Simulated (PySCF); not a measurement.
Compound: C₂H₁₄NPSi₄.
Geometry (GFN2-xTB, Å), atoms numbered from 1 in this order:
```
atom  x, y, z in Å
C1     2.4983    1.1214   -0.0311
Si2    1.1930    0.2445    1.0600
Si3    0.9815   -2.0127    0.4865
N4    -0.3220   -2.2622   -0.6116
C5    -1.7023   -1.9139   -0.3294
Si6   -2.1805   -0.1066   -0.7855
Si7   -0.9120    1.2542    0.6274
P8    -0.8858    3.3541   -0.1941
H9     2.2815    0.9851   -1.0879
H10    2.5213    2.1914    0.1604
H11    3.4990    0.7380    0.1470
H12    1.6490    0.4795    2.4487
H13    2.1215   -2.5946   -0.2271
H14    0.6669   -2.8366    1.6614
H15   -0.1309   -2.2312   -1.6006
H16   -2.3506   -2.6178   -0.8605
H17   -1.8701   -2.0851    0.7357
H18   -1.8757    0.0284   -2.2213
H19   -3.6440   -0.0410   -0.6894
H20   -1.6770    1.4614    1.8794
H21    0.1231    3.7886    0.6417
H22    0.0057    3.0744   -1.2106
```

Computed at PBE0/pcSseg-1 (PySCF, non-relativistic), with Q(14N) = 0.02044 b: N4, 14N (I = 1): χzz = -4.993 MHz, η = 0.370.

Task: Find the zero-field quadrupole resonance frequencies of 14N at N4.

Result: From ν± = (3/4)|χ|(1 ± η/3) and ν0 = |χ|η/2: ν+ 4.207 MHz, ν− 3.283 MHz, ν0 0.924 MHz (silicon-bound nitrogen).

In a crystal, neighbours and librations shift these lines. Isolated species at its GFN2-xTB geometry (one conformer only). GFN2-xTB bond lengths can be off by several hundredths of an ångström, more for odd bonds, and the gradients follow them. These gradients aren't converged with respect to the basis.

Time and hardware: the PBE0/pcSseg-1 NMR shielding run behind this (22 atoms in its input) took 86 s on one thread of Arm Neoverse V1, with a peak memory of 1.1 GiB. The host was shared, so the time is rough.
